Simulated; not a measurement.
Polarisabilities and homonuclear dispersion coefficients (atomic units). Calculated with a radial shooting solver on a logarithmic mesh with Libxc functionals: non-relativistic Kohn-Sham, exchange-only LDA, spin-polarised, spherical densities, point nucleus; open shells are filled with parallel spins first (spin-orbit coupling, left out, can overturn this in heavy ions). Response by self-consistent Sternheimer equations with the Hartree and adiabatic exchange-only LDA kernel. For heavy and open-shell atoms this level of theory can miss by tens of per cent. "Uncoupled" leaves out the induced potential. Quadrupole and octupole values are given only where no p, d or f shell is open. The Sternheimer factor gamma scales a distant field gradient at the nucleus by 1 - gamma.

species,configuration,alpha1 (bohr^3),"alpha1, uncoupled",alpha2 (bohr^5),alpha3 (bohr^7),C6,C8,Sternheimer gamma,recommended alpha1
C3+,[He] 2s1,2.990,3.561,1.744,4.446,2.318,11.43,0.277,-
Hs+,[Rn] 5f14 6d5 7s2,61.48,127.4,-,-,666.4,-,-,-
Ba+,[Xe] 6s1,143.4,194.6,-,-,1588,-,-,-
Be2+,[He],0.05730,0.06053,0.01848,0.01490,0.01273,0.02281,0.188,-
Es,[Rn] 5f11 7s2,243.4,497.5,-,-,4404,-,-,118 +/- 20
Ge,[Ar] 3d10 4s2 4p2,50.94,71.23,-,-,454.0,-,-,40 +/- 1

Recommended values: Schwerdtfeger and Nagle, table of static dipole polarisabilities (2023 update), measured or computed.

Beside tabulated values, note that relativity, absent from the non-relativistic runs, is large for the heavy elements.

Run times: 6 timed runs behind this needed 0.08 to 2.3 s of wall time each (median 1.1 s), on one thread (processor not recorded).
